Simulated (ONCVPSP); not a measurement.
## PBEsol ONCV dataset for In, scalar-relativistic all-electron reference.

The input file (ONCVPSP 4.0.1):

```
# ATOM AND REFERENCE CONFIGURATION
# atsym  z   nc   nv     iexc    psfile
  In 49.00    9    2  -116133      upf
#
#   n    l    f
    1    0    2.00
    2    0    2.00
    2    1    6.00
    3    0    2.00
    3    1    6.00
    3    2   10.00
    4    0    2.00
    4    1    6.00
    4    2   10.00
    5    0    1.00
    5    1    2.00
#
# PSEUDOPOTENTIAL AND OPTIMIZATION
# lmax
    1
#
#   l,   rc,      ep,       ncon, nbas, qcut
    0    2.10    0.00    4    8    4.00
    1    2.25    0.00    3    7    3.70
#
# LOCAL POTENTIAL
# lloc, lpopt,  rc(5),   dvloc0
    4    5    1.30    3.00
#
# VANDERBILT-KLEINMAN-BYLANDER PROJECTORs
# l, nproj, debl
    0    2    3.20
    1    2    2.80
#
# MODEL CORE CHARGE
# icmod, fcfact, rcfact
    3    3.50    1.35
#
# LOG DERIVATIVE ANALYSIS
# epsh1, epsh2, depsh
   -2.00    5.00    0.02
#
# OUTPUT GRID
# rlmax, drl
    6.00    0.01
#
# TEST CONFIGURATIONS
# ncnf
    4
# nvcnf
#   n    l    f
    2
    5    0    2.00
    5    1    1.00
#
    2
    5    0    2.00
    5    1    0.00
#
    2
    5    0    1.00
    5    1    0.00
#
    2
    5    0    0.00
    5    1    3.00
#
```

Command:

```bash
oncvpsp.x < In.dat > In.out
```

Output (shortened: citation, most of the input echo, consistency checks and plot data are left out):

```
ONCVPSP  (Optimized Norm-Conservinng Vanderbilt PSeudopotential)
scalar-relativistic version 4.0.1

#   n    l    f        energy (Ha)
    1    0    2.00    -1.0194695E+03
    2    0    2.00    -1.5270450E+02
    2    1    6.00    -1.3709019E+02
    3    0    2.00    -2.9017298E+01
    3    1    6.00    -2.3904861E+01
    3    2   10.00    -1.5962109E+01
    4    0    2.00    -4.4537437E+00
    4    1    6.00    -2.9290903E+00
    4    2   10.00    -7.4278522E-01
    5    0    1.00    -3.3986604E-01
    5    1    2.00    -1.1892275E-01

Reference configufation results
  iterations    23
  all-electron total energy (Ha)   -5.87874329D+03

Begin loop to  construct optimized pseudo wave functions
and semi-local pseudopoentials for all angular momenta

   Wellstate for l =  0  n =  7
     eigenvalue =   2.8601
     asymptotic potential =   3.3601
     half-point radius =  3.5379

Calculating optimized projector #   1

 for l=   0

    Fraction of norm inside rc  0.346791
    Optimizing pswf for qcut=   3.99 a_B^-1,  ecut=   7.96 Ha
    Residual kinetic energy error=  3.89D-05 Ha
 ERROR pspot:  first pseudo wave function has node,          program will stop
 ERROR pspot: try changing psp parameters for this l
```

The run stopped because the optimised pseudo-wave of the first projector has a node, so the radial equation cannot be inverted for a potential.

The run took about 0.31 s on one core of a shared server CPU.
